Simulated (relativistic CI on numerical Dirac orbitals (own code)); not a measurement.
## Level scheme of Hs XLVIII

These numbers are calculated, not measured: Dirac-Coulomb-Breit CI, orbitals from a KLI potential per configuration, a model potential for QED, unscaled Slater integrals (own radial code, finite nucleus).

CI space (outside the closed core [Kr]): 4d¹⁰4f¹⁴5s, 4d¹⁰4f¹⁴5p, 4d¹⁰4f¹⁴5d, 4d¹⁰4f¹³5s², 4d¹⁰4f¹⁴5f, 4d¹⁰4f¹⁴5g, 4d¹⁰4f¹³5s5p, 4d¹⁰4f¹⁴6s, 4d⁹4f¹⁴5s², 4d¹⁰4f¹³5s5d, 4d¹⁰4f¹⁴6p, 4d¹⁰4f¹³5s5f, 4d⁹4f¹⁴5s5p, 4d¹⁰4f¹⁴6d, 4d¹⁰4f¹³5s6s, 4d¹⁰4f¹⁴6f, 4d¹⁰4f¹³5s5g. Double excitations out of closed p, d and f shells are left out; levels of such configurations are missing from the list, as are those of other unlisted configurations, and high levels can miss mixing partners.

The lowest level is 4d¹⁰4f¹⁴5s ²S1/2, with 100 % of that term; Hund's rules for 4d¹⁰4f¹⁴5s give ²S with J = 1/2, in agreement.

| No. | Configuration | Term | J | E (10³ cm⁻¹) | % | Next component (%) | Landé g | jj configuration (%) |
| --- | --- | --- | --- | --- | --- | --- | --- | --- |
| 1 | 4d¹⁰4f¹⁴5s | ²S | 1/2 | 0.0 | 100 |  | 1.995 | 5s (100) |
| 2 | 4d¹⁰4f¹⁴5p | ²P° | 1/2 | 840.7 | 100 |  | 0.659 | 5p1/2 (100) |
| 3 | 4d¹⁰4f¹⁴5p | ²P° | 3/2 | 2600.7 | 100 |  | 1.329 | 5p3/2 (100) |
| 4 | 4d¹⁰4f¹³5s² | ²F° | 7/2 | 2848.6 | 100 |  | 1.134 | 4f7/2^7 (100) |
| 5 | 4d¹⁰4f¹³5s² | ²F° | 5/2 | 3094.6 | 100 |  | 0.848 | 4f5/2^5 4f7/2^8 (100) |
| 6 | 4d¹⁰4f¹³5s5p | ⁴D | 7/2 | 3594.9 | 31 | 27 ⁴F | 1.177 | 4f7/2^7 5s 5p1/2 (100) |
| 7 | 4d¹⁰4f¹³5s5p | ²G | 9/2 | 3656.5 | 41 | 33 ⁴G | 1.180 | 4f7/2^7 5s 5p1/2 (100) |
| 8 | 4d¹⁰4f¹³5s5p | ²G | 7/2 | 3657.9 | 33 | 27 ²F | 1.110 | 4f7/2^7 5s 5p1/2 (100) |
| 9 | 4d¹⁰4f¹³5s5p | ²D | 5/2 | 3659.8 | 39 | 26 ²F | 1.082 | 4f7/2^7 5s 5p1/2 (100) |
| 10 | 4d¹⁰4f¹³5s5p | ⁴G | 5/2 | 3843.0 | 55 | 16 ²F | 0.770 | 4f5/2^5 4f7/2^8 5s 5p1/2 (100) |
| 11 | 4d¹⁰4f¹⁴5d | ²D | 3/2 | 3871.8 | 92 | 4 4d¹⁰4f¹³5s5p ⁴F | 0.783 | 5d3/2 (92) |
| 12 | 4d¹⁰4f¹³5s5p | ²G | 7/2 | 3904.4 | 42 | 31 ⁴G | 0.986 | 4f5/2^5 4f7/2^8 5s 5p1/2 (100) |
| 13 | 4d¹⁰4f¹³5s5p | ²D | 5/2 | 3908.9 | 29 | 27 ²F | 0.981 | 4f5/2^5 4f7/2^8 5s 5p1/2 (100) |
| 14 | 4d¹⁰4f¹³5s5p | ⁴F | 3/2 | 3915.4 | 42 | 38 ²D | 0.666 | 4f5/2^5 4f7/2^8 5s 5p1/2 (91) |
| 15 | 4d¹⁰4f¹⁴5d | ²D | 5/2 | 4184.5 | 100 |  | 1.196 | 5d5/2 (100) |
| 16 | 4d¹⁰4f¹³5s5p | ⁴G | 11/2 | 5367.5 | 100 |  | 1.266 | 4f7/2^7 5s 5p3/2 (100) |
| 17 | 4d¹⁰4f¹³5s5p | ²D | 3/2 | 5384.1 | 74 | 23 ⁴D | 0.869 | 4f7/2^7 5s 5p3/2 (100) |
| 18 | 4d¹⁰4f¹³5s5p | ⁴D | 5/2 | 5389.2 | 38 | 30 ²F | 1.144 | 4f7/2^7 5s 5p3/2 (100) |
| 19 | 4d¹⁰4f¹³5s5p | ²F | 7/2 | 5397.5 | 34 | 29 ⁴D | 1.220 | 4f7/2^7 5s 5p3/2 (100) |
| 20 | 4d¹⁰4f¹³5s5p | ⁴F | 9/2 | 5398.6 | 56 | 27 ²G | 1.238 | 4f7/2^7 5s 5p3/2 (100) |
| 21 | 4d¹⁰4f¹³5s5p | ²D | 5/2 | 5486.2 | 68 | 19 ²F | 1.114 | 4f7/2^7 5s 5p3/2 (99) |
| 22 | 4d¹⁰4f¹³5s5p | ²G | 9/2 | 5494.5 | 72 | 15 ⁴F | 1.145 | 4f7/2^7 5s 5p3/2 (100) |
| 23 | 4d¹⁰4f¹³5s5p | ²F | 7/2 | 5517.4 | 68 | 16 ²G | 1.119 | 4f7/2^7 5s 5p3/2 (100) |
| 24 | 4d¹⁰4f¹³5s5p | ⁴D | 1/2 | 5601.0 | 100 |  | -0.016 | 4f5/2^5 4f7/2^8 5s 5p3/2 (100) |
| 25 | 4d¹⁰4f¹³5s5p | ⁴D | 3/2 | 5619.1 | 63 | 25 ⁴F | 0.943 | 4f5/2^5 4f7/2^8 5s 5p3/2 (100) |
| 26 | 4d¹⁰4f¹³5s5p | ²G | 9/2 | 5628.9 | 60 | 36 ⁴G | 1.135 | 4f5/2^5 4f7/2^8 5s 5p3/2 (100) |
| 27 | 4d¹⁰4f¹³5s5p | ⁴F | 5/2 | 5640.3 | 49 | 21 ⁴D | 1.059 | 4f5/2^5 4f7/2^8 5s 5p3/2 (99) |
| 28 | 4d¹⁰4f¹³5s5p | ⁴F | 7/2 | 5645.0 | 32 | 29 ⁴G | 1.096 | 4f5/2^5 4f7/2^8 5s 5p3/2 (100) |
| 29 | 4d¹⁰4f¹³5s5p | ²D | 3/2 | 5729.2 | 72 | 26 ⁴F | 0.691 | 4f5/2^5 4f7/2^8 5s 5p3/2 (100) |
| 30 | 4d¹⁰4f¹⁴5f | ²F° | 5/2 | 5730.0 | 100 |  | 0.853 | 5f5/2 (100) |

Energies count from the lowest computed level; ° marks odd parity. Filled j subshells are mostly left out of the jj labels.

The mean weight of the leading LS term, summed over parents, in these 30 levels is 66 %, and that of the leading jj configuration (from the same eigenvectors) 99 %, so jj coupling describes them better and the LS labels are nominal.

At this charge energies of transitions that change n are usually good to better than 1 %, and those within a shell (Δn = 0) to a few per cent.

LS names give the leading component of a level, which can be under half, so a name can repeat, a term be missing and a line seem to break the LS rules.

The run behind this needed 1.5 s of wall time on one thread of Intel Xeon Platinum 8488C (Sapphire Rapids). The host was shared with other jobs.
